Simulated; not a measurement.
One change: `FC#C[TeH]` becomes `FC#[C][GeH2][SiH3]`.

PBE0-D4/def2-TZVP geometries, multiplicity 1.

Elements past krypton have def2 core potentials. Scalar relativity is left out up to krypton. Spin–orbit coupling is left out; it splits and shifts lone-pair levels of the heavy atoms by tenths of an eV.

| property | `FC#C[TeH]` |
| --- | --- |
| HOMO–LUMO gap (B3LYP/def2-TZVPP) / eV | 4.92 |
| HOMO–LUMO gap (ωB97M-V/def2-TZVPP) / eV | 9.33 |
| LUMO energy (ωB97M-V/def2-TZVPP) / eV | 0.89 |
| HOMO energy (PBE/def2-TZVPP) / eV | -5.32 |
| HOMO–LUMO gap (PBE0/def2-TZVPP) / eV | 5.38 |
| HOMO energy (B3LYP/def2-TZVPP) / eV | -6.18 |

Question: What does the change do to each property? (Estimate.)

Answer: Computed: 
```csv
property,`FC#[C][GeH2][SiH3]`,shift
HOMO–LUMO gap (B3LYP/def2-TZVPP) / eV,7.45,2.53
HOMO–LUMO gap (ωB97M-V/def2-TZVPP) / eV,11.64,2.31
LUMO energy (ωB97M-V/def2-TZVPP) / eV,1.82,0.93
HOMO energy (PBE/def2-TZVPP) / eV,-6.52,-1.20
HOMO–LUMO gap (PBE0/def2-TZVPP) / eV,7.88,2.50
HOMO energy (B3LYP/def2-TZVPP) / eV,-7.49,-1.31
```

With PBE0 the HOMO falls by 1.33 eV and the LUMO rises by 1.17 eV, so the gap widens by about 2.50 eV. PBE moves the HOMO by -1.20 eV and ωB97M-V by -1.37 eV. The zero-point energy changes by 90.9 kJ/mol with +15 modes.

B3LYP here is the variant with VWN-RPA as its local correlation; programs differ in this.

Positive LUMOs are unbound, so they and the gaps depend on the basis.

Wall times of runs on species here (5 to 10 atoms): PBE0-D4/def2-TZVPP single point (2 runs), 2.2 to 3.6 s each; wB97M-V/def2-TZVPP single point (2 runs), 9 to 14 s each; PBE0-D4/def2-TZVP relaxation (2 runs), 23 to 27 s each; PBE0-D4/def2-TZVP vibrational analysis (2 runs), 65 s to 9.3 min each. They ran on 2 to 4 threads of Arm Neoverse V1 (where recorded). Some hosts were shared with other jobs. The program was a development build.
